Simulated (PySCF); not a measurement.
## Magnetisability: `C1=CC[Se][C@@H]1OC`, C5H8OSe

Molfile (atoms numbered from 1):
```
C5H8OSe
     RDKit          3D

 15 15  0  0  0  0  0  0  0  0999 V2000
   -2.5561   -0.2034    0.0649 C   0  0  0  0  0  0  0  0  0  0  0  0
   -1.2461   -0.6565    0.2926 O   0  0  0  0  0  0  0  0  0  0  0  0
   -0.3536   -0.3077   -0.7014 C   0  0  2  0  0  0  0  0  0  0  0  0
    0.9523   -1.0033   -0.4819 C   0  0  0  0  0  0  0  0  0  0  0  0
    2.0176   -0.2970   -0.1538 C   0  0  0  0  0  0  0  0  0  0  0  0
    1.9157    1.1829   -0.0423 C   0  0  0  0  0  0  0  0  0  0  0  0
    0.1112    1.6668   -0.6615 Se  0  0  0  0  0  2  0  0  0  0  0  0
   -2.5697    0.8911   -0.0401 H   0  0  0  0  0  0  0  0  0  0  0  0
   -3.1431   -0.4969    0.9321 H   0  0  0  0  0  0  0  0  0  0  0  0
   -2.9775   -0.6505   -0.8432 H   0  0  0  0  0  0  0  0  0  0  0  0
   -0.7735   -0.5047   -1.7011 H   0  0  0  0  0  0  0  0  0  0  0  0
    0.9451   -2.0790   -0.5556 H   0  0  0  0  0  0  0  0  0  0  0  0
    2.9800   -0.7446    0.0444 H   0  0  0  0  0  0  0  0  0  0  0  0
    2.6464    1.6953   -0.6708 H   0  0  0  0  0  0  0  0  0  0  0  0
    2.0466    1.5156    0.9904 H   0  0  0  0  0  0  0  0  0  0  0  0
  1  2  1  0
  2  3  1  0
  3  4  1  0
  4  5  2  0
  5  6  1  0
  6  7  1  0
  7  3  1  0
  1  8  1  0
  1  9  1  0
  1 10  1  0
  3 11  1  6
  4 12  1  0
  5 13  1  0
  6 14  1  0
  6 15  1  0
M  END
```

Method: GIAO HF/pcSseg-1 magnetisability, rotational g tensor and spin-rotation constants, non-relativistic, gas phase in PySCF 2.14.0. Geometry: GFN2-xTB.

The calculation is non-relativistic, which matters for the atoms heavier than Zn.

(1) What are the magnetisability and the molar susceptibility?

(2) Split it along the inertial axes a, b, c into diamagnetic and paramagnetic parts about the centre of mass, with the quadrupole moment.

(3) And the rotational g tensor?

Answers

(1) Isotropic -1414 × 10⁻³⁰ J/T², or -85.2 × 10⁻⁶ cm³/mol; principal values -1524, -1400, -1319 × 10⁻³⁰ J/T², anisotropy 179 × 10⁻³⁰ J/T² (root of half the summed squared differences of the principal values). The susceptibility is in cgs units.

(2) 
```
axis  χ (10⁻⁶ cm³/mol)  diamagnetic (10⁻⁶ cm³/mol)  paramagnetic (10⁻⁶ cm³/mol)  summed x² of all electrons (Å²)  quadrupole Θ (D Å)
   a             -86.2                      -544.2                        458.0                            170.2               +8.22
   b             -79.5                      -826.1                        746.6                            103.8               -2.59
   c             -89.8                     -1162.6                       1072.9                             24.5               -5.63
```
Anisotropies 2χaa − χbb − χcc = -3.2 and 2χbb − χaa − χcc = +17.0 × 10⁻⁶ cm³/mol. Θ is traceless in Buckingham's convention.

(3) 
| axis | rotational constant (GHz) | g | nuclear part | electronic part |
| --- | --- | --- | --- | --- |
| a | 2.6046 | -0.0164 | 0.5440 | -0.5604 |
| b | 1.7001 | -0.0110 | 0.5853 | -0.5963 |
| c | 1.1107 | -0.0009 | 0.5589 | -0.5598 |

Asymmetric top; isotopes 12C, 1H, 16O, 80Se; no vibrational averaging.

Time and hardware: the PySCF run behind this (15 atoms in its input) took 28 s of wall time on one thread of Intel Xeon Platinum 8259CL, with a peak memory of 0.86 GiB. The host was shared with other jobs.
